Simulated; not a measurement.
Relaxation path of HOSi (intended: SMILES O=[SiH]) (positions of O1 and Si2 exchanged). Calculation: frozen-core CCSD(T)/def2-TZVP, unrestricted.

```xyz
3

O     -0.0082     0.4396     0.0007
Si     1.3332    -0.2508     0.0243
H     -1.3251    -0.1888    -0.0250
```
Charge 0, spin multiplicity 2.

Energy above the end point at the optimiser's evaluations (trial steps that it rejected included):

(evaluation, kcal/mol): (1, 13.55); (4, 5.39); (6, 0.65); (9, 0.04); (12, 0.04); (15, 0.02); (17, 0.01); (20, 0.01); (23, 0.01); (26, 0.00); (28, 0.00); (31, 0.00)

Distances along the way (Å):

| evaluation | O1–H3 | Si2–H3 |
|---|---|---|
| 1 | 1.46 | 2.66 |
| 7 | 2.82 | 3.91 |
| 13 | 3.52 | 4.41 |
| 19 | 3.84 | 4.73 |
| 25 | 3.71 | 4.77 |
| 31 | 3.67 | 4.81 |

Outcome: it ends as separated OSi + H (closest contact O1···H3 3.7 Å); very flat minimum (lowest mode 10 cm⁻¹; its symmetry is not resolved) (Cs). Which piece holds the spin is not read from the run. Distances between the pieces and their soft modes are only loosely converged. Another start of this set ends 22.4 kcal/mol lower at this level (the intended structure, SMILES O=[SiH]; Cs). <S²> of the reference = 0.75.
